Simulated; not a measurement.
Basis-set extrapolation for CH$_{9}$BSSi$_{2}$, SMILES `B[SiH](S)[SiH2]C` (PBE0-D4/def2-TZVP geometry, frozen core, the Gaussian-basis code of the program). Multiplicity 1, RHF reference.

|  | def2-TZVPP | def2-QZVPP |
| --- | --- | --- |
| HF | -1043.250009 | -1043.282024 |
| MP2 correlation | -0.705566 | -0.757505 |
| CCSD(T) correlation | -0.819435 | not run |

Energies in hartree. Use E(X) = E(∞) + A·exp(−7.88·√X) for Hartree–Fock and E(X) = E(∞) + B·X^(−2.97) for correlation, with X = 3 and 4, and add CCSD(T) minus MP2 of the smaller set to the MP2 limit.

What is the CCSD(T) energy at the basis-set limit?

HF limit: -1043.282024 + (-0.032015) × 0.13774 = -1043.28643. MP2 limit: -0.757505 + (-0.051939) × 0.74074 = -0.79598. Higher-order term: -0.819435 − (-0.705566) = -0.11387. Total: -1044.19628 hartree, 333.0 kJ/mol below CCSD(T)/def2-TZVPP.

Wall-clock times of runs on this molecule (14 atoms): PBE0-D4/def2-TZVPP single point, 5.5 s; CCSD(T)/def2-TZVPP single point, 19 min. They ran on 4 threads of Arm Neoverse V1. The hosts were shared with other jobs. The program was a development build.
